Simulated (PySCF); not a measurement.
One ligand changed at a time: L-Au-X. Gas-phase values, no solvent. One relaxed conformer stands for each flexible species; it need not be the lowest. Multiplicities are imposed; where one is given, others were not computed.

Method: PySCF 2.14.0 with PBE-D3(BJ)/def2-TZVP // PBE-D3(BJ)/def2-SVP. All candidates: neutral, multiplicity 1. 

| Quantity | Value |
|---|---|
| HOMO | -5.60 eV |
| HOMO–LUMO gap | 3.48 eV |
| LUMO | -2.11 eV |

Question: Identify which member has these values.
A) [Au(CO)(CN)]
B) [Au(CNH)(OH)]
C) [Au(H2O)(CN)]
D) [Au(H2O)(H)]

Answer: B, [Au(CNH)(OH)]. The others give [Au(H2O)(H)]: -5.75 eV, 3.99 eV, -1.76 eV; [Au(H2O)(CN)]: -6.80 eV, 4.20 eV, -2.60 eV; [Au(CO)(CN)]: -7.77 eV, 3.81 eV, -3.95 eV
